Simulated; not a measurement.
Reactions of CH8BNSi, SMILES `C[SiH2]BN`.

Gas-phase electronic energies from the program, PBE0-D4/def2-TZVP geometries. CCSD(T)/CBS adds triple-zeta CCSD(T) − MP2 to the extrapolated MP2 energy (def2 sets, frozen cores). This one scheme is used for every species. Functionals use def2-TZVPP. For Ga outer-core shells are correlated without core-valence functions, which leaves a few kJ/mol of doubt a bond. Scalar relativity is left out up to krypton. Each species was taken in one conformer, which may not be the lowest.

| reaction | CCSD(T)/CBS(def2) (kJ/mol) |
| --- | --- |
| `C[SiH2]BN` + `[SH][GaH2]` → `C[SiH2][S][GaH2]` + `BN` | -88 |
| `C[SiH2]BN` + `PS` → `NBPS` + `C[SiH3]` | -26 |
| `C[SiH2]BN` + H₂S → `NBS` + `C[SiH3]` | -85 |
| `C[SiH2]BN` + `S[SiH2][GaH2]` → `C[SiH2]S[SiH2][GaH2]` + `BN` | -96 |
| `C[SiH2]BN` + H₂ → `C[SiH3]` + `BN` | ? |
| `C[SiH2]BN` + `OC(O)F` → `C[SiH2]B(N)F` + `OCO` | ? |
| `C[SiH2]BN` + CH₃NH₂ → `CNBN` + `C[SiH3]` | -115 |
| `C[SiH2]BN` + `C#CCNC#C` → `C#CB[SiH2]C` + `C#CNCN` | 118 |
| `C[SiH2]BN` + `BO` → `BO[SiH2]C` + `BN` | -111 |
| `C[SiH2]BN` + `CBN` → `CBNBN` + `C[SiH3]` | ? |

Problem. Fill in the missing values. (Estimate.)

Solution. The calculation gave: `C[SiH2]BN` + H₂ → `C[SiH3]` + `BN`: -40.1 kJ/mol; `C[SiH2]BN` + `OC(O)F` → `C[SiH2]B(N)F` + `OCO`: -155.8 kJ/mol; `C[SiH2]BN` + `CBN` → `CBNBN` + `C[SiH3]`: -96.3 kJ/mol.

Largest T1 diagnostic: 0.014, for `BO`.

Wall-clock times of runs on species here: PBE0-D4/def2-TZVP vibrational analysis (20 runs), 0.15 s to 3.2 min each. They ran on 2 to 4 threads of various AMD EPYC, Arm Neoverse and Intel Xeon processors (where recorded), plus one NVIDIA H100 GPU for 2 of the runs. Some shared hosts and GPUs; development build.
